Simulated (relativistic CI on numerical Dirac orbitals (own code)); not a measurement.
## Energy levels of Fr⁴⁷⁺

These numbers are calculated, not measured: Dirac-Coulomb-Breit CI, orbitals from a KLI potential per configuration, QED by a radiative potential, unscaled Slater integrals (own radial code, finite nucleus).

Configuration list (outside the closed core [Ar] 3d10): 4s²4p⁶4d⁴, 4s²4p⁶4d³4f, 4s²4p⁵4d⁵, 4s²4p⁵4d⁴4f, 4s4p⁶4d⁵, 4s4p⁶4d⁴4f, 4s²4p⁶4d³5s, 4s²4p⁶4d²4f5s, 4s²4p⁶4d³5p, 4s²4p⁶4d³5d, 4s²4p⁵4d⁴5s, 4p⁶4d⁵4f, 4s²4p⁶4d³5f, 4s4p⁶4d³4f5s, 4s²4p⁶4d²5s5p, 4s²4p⁶4d³6s, 4s²4p⁶4d³6p, 4p⁶4d⁵5p, 4p⁶4d⁶, 4p⁵4d⁷, 4p⁵4d⁶4f, 4s²4p⁶4d²5s², 4s²4p⁶4d4f5s², 4s²4p⁵4d²4f5s², 4s4p⁶4d²4f5s². Double excitations out of closed p, d and f shells are left out; levels of such configurations are missing from the list, as are those of other unlisted configurations, and high levels can miss mixing partners. These lack a partner that the ground configuration has and come out too high: 4s²4p⁵4d⁴5s.

The lowest level is 4s²4p⁶4d⁴ ³P0, with 60 % of that term; Hund's rules for 4s²4p⁶4d⁴ give ⁵D with J = 0, of which the calculation keeps J, while another term leads.

```tsv
No.	Configuration	Term	J	E (eV)	%	Lifetime (s)	jj configuration (%)
1	4s²4p⁶4d⁴	³P	0	0.000	60		4d3/2^4 (98)
2	4s²4p⁶4d⁴	⁵D	1	38.129	56	1.42e-06	4d3/2^3 4d5/2 (98)
3	4s²4p⁶4d⁴	³F	4	44.596	27		4d3/2^3 4d5/2 (98)
4	4s²4p⁶4d⁴	⁵D	2	46.227	30	2.23e-04	4d3/2^3 4d5/2 (95)
5	4s²4p⁶4d⁴	³F	3	47.748	30	6.89e-03	4d3/2^3 4d5/2 (96)
6	4s²4p⁶4d⁴	⁵D	0	81.135	66	5.93e-07	4d3/2^2 4d5/2^2 (98)
7	4s²4p⁶4d⁴	⁵D	2	81.176	55	8.22e-07	4d3/2^2 4d5/2^2 (96)
8	4s²4p⁶4d⁴	³H	4	82.684	40	1.39e-06	4d3/2^2 4d5/2^2 (98)
9	4s²4p⁶4d⁴	⁵D	3	83.438	48	1.41e-06	4d3/2^2 4d5/2^2 (96)
10	4s²4p⁶4d⁴	³H	5	85.565	66	2.83e-06	4d3/2^2 4d5/2^2 (99)
11	4s²4p⁶4d⁴	¹I	6	87.282	54	6.43e-03	4d3/2^2 4d5/2^2 (99)
12	4s²4p⁶4d⁴	³D	1	88.320	44	1.46e-06	4d3/2^2 4d5/2^2 (97)
13	4s²4p⁶4d⁴	³F	3	89.778	45	2.13e-06	4d3/2^2 4d5/2^2 (98)
14	4s²4p⁶4d⁴	³G	4	90.325	52	6.98e-06	4d3/2^2 4d5/2^2 (98)
15	4s²4p⁶4d⁴	³F	2	91.307	33	4.63e-06	4d3/2^2 4d5/2^2 (98)
16	4s²4p⁶4d⁴	³F	2	98.422	51	1.14e-06	4d3/2^2 4d5/2^2 (98)
17	4s²4p⁶4d⁴	³F	4	100.443	64	4.16e-06	4d3/2^2 4d5/2^2 (98)
18	4s²4p⁶4d⁴	¹D	2	107.354	46	1.81e-05	4d3/2^2 4d5/2^2 (96)
19	4s²4p⁶4d⁴	³P	0	116.526	51	3.31e-06	4d3/2^2 4d5/2^2 (90)
20	4s²4p⁶4d⁴	⁵D	4	125.933	40	6.63e-07	4d3/2 4d5/2^3 (97)
21	4s²4p⁶4d⁴	³F	3	126.621	40	5.94e-07	4d3/2 4d5/2^3 (97)
22	4s²4p⁶4d⁴	³D	1	129.469	47	4.79e-07	4d3/2 4d5/2^3 (98)
23	4s²4p⁶4d⁴	³G	5	129.914	66	1.19e-06	4d3/2 4d5/2^3 (99)
24	4s²4p⁶4d⁴	³H	6	130.278	54	1.42e-06	4d3/2 4d5/2^3 (99)
25	4s²4p⁶4d⁴	³F	2	134.530	45	7.48e-07	4d3/2 4d5/2^3 (97)
26	4s²4p⁶4d⁴	³D	3	135.398	35	1.00e-06	4d3/2 4d5/2^3 (98)
27	4s²4p⁶4d⁴	¹S	0	139.121	71	1.29e-06	4d3/2 4d5/2^3 (88)
28	4s²4p⁶4d⁴	³F	3	143.265	64	1.16e-06	4d3/2 4d5/2^3 (99)
29	4s²4p⁶4d⁴	³P	1	143.279	88	8.22e-07	4d3/2 4d5/2^3 (98)
30	4s²4p⁶4d⁴	¹G	4	143.881	63	1.04e-06	4d3/2 4d5/2^3 (98)
```

Energies count from the lowest computed level; lifetimes are radiative, by E1, M1, E2, M2, E3 decay to levels of this space only; some are left blank where a channel outside the calculation adds to the decay or the decay crosses a small, uncertain gap. Filled j subshells are mostly left out of the jj labels.

The mean weight of the leading LS term, summed over parents, in these 30 levels is 51 %, and that of the leading jj configuration (from the same eigenvectors) 97 %, so jj coupling describes them better and the LS labels are nominal.

At this charge energies of transitions that change n are usually good to better than 1 %, and those within a shell (Δn = 0) to a few per cent.

LS names give the leading component of a level, which can be under half, so a name can repeat, a term be missing and a line seem to break the LS rules.

The run behind this took 19 s of wall time on one thread of AMD EPYC 7R43 (Zen 3). The host was shared with other jobs, which can slow a run.
